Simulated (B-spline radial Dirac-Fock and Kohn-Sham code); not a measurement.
# Conversion-electron coefficients: Cf, 2000 keV

Z = 98 (californium), transition energy 2000 keV. The computed values come from a B-spline atomic structure program: a Dirac-Hartree-Slater potential of the neutral atom with a Latter tail (no hole, which puts coefficients of high multipoles low close above an edge), finite nucleus with surface currents. Subshells that would emit electrons below 1 keV are left out, and so is internal pair formation.

```tsv
subshell	electron energy (keV)	E3	E5	M1	M4	M5
K	1865.06	0.00680	0.0176	0.00775	0.0404	0.0559
L1	1973.99	0.00127	0.00401	0.00139	0.00877	0.0132
L2	1974.89	0.000462	0.00249	0.000189	0.00204	0.00361
L3	1980.09	2.87e-05	0.000142	6.29e-06	0.000262	0.000751
M1	1993.24	0.000311	0.00101	0.000336	0.00219	0.00334
M2	1993.65	0.000128	0.000701	5.15e-05	0.000570	0.00102
M3	1994.88	8.39e-06	4.27e-05	1.80e-06	8.04e-05	0.000233
M4	1995.52	8.85e-08	1.62e-06	9.18e-09	1.54e-06	5.11e-06
M5	1995.75	5.44e-08	2.13e-07	2.22e-08	1.44e-07	6.22e-07
N1	1998.19	8.74e-05	0.000288	9.42e-05	0.000621	0.000948
N2	1998.38	3.60e-05	0.000199	1.45e-05	0.000161	0.000289
N3	1998.71	2.38e-06	1.22e-05	5.07e-07	2.31e-05	6.72e-05
N4	1999.01	2.90e-08	5.36e-07	3.01e-09	5.10e-07	1.69e-06
N5	1999.07	1.77e-08	6.98e-08	7.19e-09	4.72e-08	2.06e-07
N6	1999.46	1.49e-11	1.06e-10	3.21e-12	8.80e-11	5.22e-10
N7	1999.48	3.43e-11	8.63e-11	1.84e-11	4.40e-11	8.12e-11
total		0.00917	0.0267	0.00987	0.0554	0.0798
```

Q: For a pure M5 transition, what fraction of decays emits a photon?

A: 1/(1 + α) = 0.926 with the total α = 0.0798; the total includes the outer subshells that are not listed, and pair formation is not counted.
